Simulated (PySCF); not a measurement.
Molecule: `CC(C)(C)[BH2-][AsH3+]`, C4H14AsB.

Bonds (- single, = double, # triple, : aromatic): C1-C2, C2-C3, C2-C4, C2-B5, B5-As6. C1 carries H7, H8, H9; C3 carries H10, H11, H12; C4 carries H13, H14, H15; B5 carries H16, H17; As6 carries H18, H19, H20. Formal charges: B5 -1, As6 +1.

Geometry PBE0-D3(BJ)/def2-SVP throughout; GIAO in PySCF 2.14.0 with density-fitted response routines, gas phase, one conformer, non-relativistic; equivalent atoms averaged; basis pcSseg-1.

(1) How do the shifts δ (against TMS, BF3·OEt2, AsH3 at the same level) depend on the functional? (ppm; last column core-seconds on shared hosts with different chips, so compare them loosely)

(2) Which nucleus moves most, in ppm?

## Answers

(1) 
```csv
functional,kind,C1/C3/C4,C2,B5,As6,H18/H19/H20,H16/H17,H7/H8/H9/H10/H11/H12/H13/H14/H15,core-s
HF,Hartree–Fock,30.7,10.8,-16.6,223.1,3.84,1.65,0.77,17
LDA,LDA,35.5,20.7,-22.3,263.7,4.20,2.44,0.99,35
PBE,GGA,34.3,20.4,-22.7,253.8,4.02,2.30,0.97,52
BLYP,GGA,34.6,22.0,-19.1,251.8,3.93,2.28,0.97,47
BP86,GGA,34.5,21.0,-21.5,251.2,4.04,2.33,0.98,46
OPBE,GGA,31.8,17.8,-24.9,254.2,4.07,2.20,0.92,49
KT2,GGA,33.7,21.4,-22.3,238.7,3.96,2.31,0.99,39
KT3,GGA,32.3,20.6,-21.8,239.6,3.87,2.16,0.94,39
B97-D,GGA,33.5,20.8,-18.6,246.7,4.00,2.25,0.98,39
B3LYP,global hybrid,33.9,19.5,-18.7,246.0,3.90,2.14,0.92,30
PBE0,global hybrid,33.4,17.4,-21.9,245.7,3.98,2.12,0.90,30
mPW1PW91,global hybrid,33.2,17.3,-21.2,244.0,3.96,2.11,0.90,30
WP04,global hybrid,32.4,22.7,-15.2,223.7,3.59,1.83,0.85,44
B97-2,global hybrid,32.9,18.0,-20.5,243.1,3.96,2.09,0.91,45
BHandHLYP,global hybrid,32.8,16.2,-17.8,236.3,3.86,1.93,0.85,48
CAM-B3LYP,range-separated hybrid,33.3,17.2,-19.9,242.0,3.89,2.06,0.89,53
wB97X-D,range-separated hybrid,33.3,16.4,-21.8,240.4,3.90,2.04,0.89,53
LC-wPBE,range-separated hybrid,32.0,13.5,-25.0,235.7,3.93,1.96,0.85,66
```

(2) As6 (arsenic bonded to B, 3 H): from 223.1 ppm with HF to 263.7 ppm with LDA. The smallest spread is 0.22 ppm, at H7/H8/H9/H10/H11/H12/H13/H14/H15. Proton shifts span only some 12 ppm, so a few tenths of a ppm matter as much there as several ppm in carbon.

Relativistic effects, spin–orbit coupling among them, are left out; they matter for As and for the light atoms bonded to it.
